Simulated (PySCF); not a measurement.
NMR problem set

[PySCF: GFN2-xTB structure; PBE0/pcSseg-1 with gauge-including orbitals; non-relativistic; a single conformation; in vacuum; one averaged value for each set of equivalent atoms]

Shifts are taken against calculated references (same method and geometry level): ¹H, ¹³C against TMS. Where no couplings were computed, multiplicities follow the n + 1 count of equivalent neighbours, and m marks all less simple cases (inequivalent or close neighbours, rings, F or P nearby). Shifts are as computed. Against solution values, carbons near 30 ppm lie about +3 ppm off and those near 130 ppm about +5 ppm; carbons on Cl a further +6 ppm. Of 1211 compounds with measured shifts, 218 miss one by over three times the rms of a fit or turn the order of signals round; such compounds aren't used in these exercises. Carbons bonded to Cl come out too deshielded.

Q: C4H9N3Si. ¹H NMR (300 MHz, computed): δ 7.74 (s, 1H), 5.27 (s, 3H), 2.87 (q, 2H), 1.27 (t, 3H). ¹³C{¹H} NMR (computed): δ 158.9 (C), 141.4 (CH), 23.7 (CH2), 20.3 (CH3). Identify the compound.

A: `CCc1cnn([SiH3])n1`. Rings plus π bonds: 3 (1 ring in the answer). 4 carbon signals for 4 carbons: no two carbons are equivalent. Carbon types of the structure: 1 × C, 1 × CH, 1 × CH2, 1 × CH3, leaving 3 H on heteroatoms. δC 158.9: substituted aromatic carbon next to a ring nitrogen. δC 141.4: aromatic CH next to a ring nitrogen; the adjacent pyridine-type nitrogen withdraws density from it. δC 23.7: sp3 CH2 on an aromatic ring; a saturated carbon with 2 carbon neighbours and no heteroatom attached. δH 7.74: hydrogen on an aromatic CH next to a ring nitrogen; aromatic region.

The shifts were computed for this structure.

Q: C5H13ClOSi2. ¹H NMR (300 MHz, computed): δ 5.14 (q, 1H), 4.47 (t, 2H), 4.34 (d, 3H), 3.80 (q, 2H), 3.12 (t, 2H), 1.43 (t, 3H). ¹³C{¹H} NMR (computed): δ 177.6 (C), 100.1 (CH), 64.3 (CH2), 31.5 (CH2), 17.0 (CH3). Give a structure.

A: SMILES CCO/C(=C/[SiH3])[SiH2]CCl. Rings plus π bonds: 1 (no ring in the answer). 5 carbon signals for 5 carbons: no two carbons are equivalent. Carbon types of the structure: 1 × C, 1 × CH, 2 × CH2, 1 × CH3, leaving 5 H on heteroatoms. δC 177.6: alkene carbon bearing oxygen; an sp2 carbon further deshielded by the attached heteroatom. δC 100.1: β carbon of an enol-ether or enamine type C=C; the O or N lone pair pushes π density onto this β carbon and shields it. δC 64.3: sp3 CH2 bonded to O; deshielded by the electronegative neighbour. δH 3.80: hydrogen on an sp3 CH2 bonded to O; its carbon carries O, an electronegative neighbour.

The shifts were computed for this structure.

Of two timed runs behind this (PBE0/pcSseg-1 NMR shielding; inputs of 17 to 22 atoms), the shorter needed 35 s of wall time and the longer 1.9 min, on one thread of Arm Neoverse N1 or Arm Neoverse V2. The hosts were shared with other jobs.
